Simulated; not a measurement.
Reactions of acetic acid.

Program: an electronic-structure code. Geometries: PBE0-D4/def2-TZVP. ΔE: electronic, gas phase. CBS: MP2 limit from def2 TZ/QZ plus the TZ coupled-cluster correction, frozen cores. This one scheme is used for every species. DFT in def2-TZVPP. B3LYP here is the variant with VWN-RPA as its local correlation; programs differ in this. def2 core potentials past Kr. For Ge, Se, Sn outer-core shells are correlated without core-valence functions, which leaves a few kJ/mol of doubt a bond. Scalar relativity is left out up to krypton. Each species was taken in one conformer, which may not be the lowest.

| reaction | B3LYP-D4 (kJ/mol) | CCSD(T)/CBS(def2) (kJ/mol) |
| --- | --- | --- |
| `CC(=O)O` + `O[SiH2]F` → `CC(=O)O[SiH2]F` + H₂O | 17 | 11 |
| `CC(=O)O` + `C[O][Sn]([OH])([O]C)[O]C` → `C[O][Sn]([O]C)([O]C)[O]C` + `O=CO` | 85 | 92 |
| `CC(=O)O` + `[CH3][Ge]([NH2])([OH])[F]` → `C[O][Ge]([CH3])([NH2])[F]` + `O=CO` | 78 | 86 |
| `CC(=O)O` + H₂Se → `CC(=O)[SeH]` + H₂O | 36 | 31 |

Largest T1 diagnostic: 0.016, for `O=CO`.

Wall times of runs on species here: PBE0-D4/def2-TZVP vibrational analysis (7 runs), 0.8 s to 4.9 min each. They ran on 2 to 4 threads of various AMD EPYC and Arm Neoverse processors (where recorded). Some shared hosts; development build.
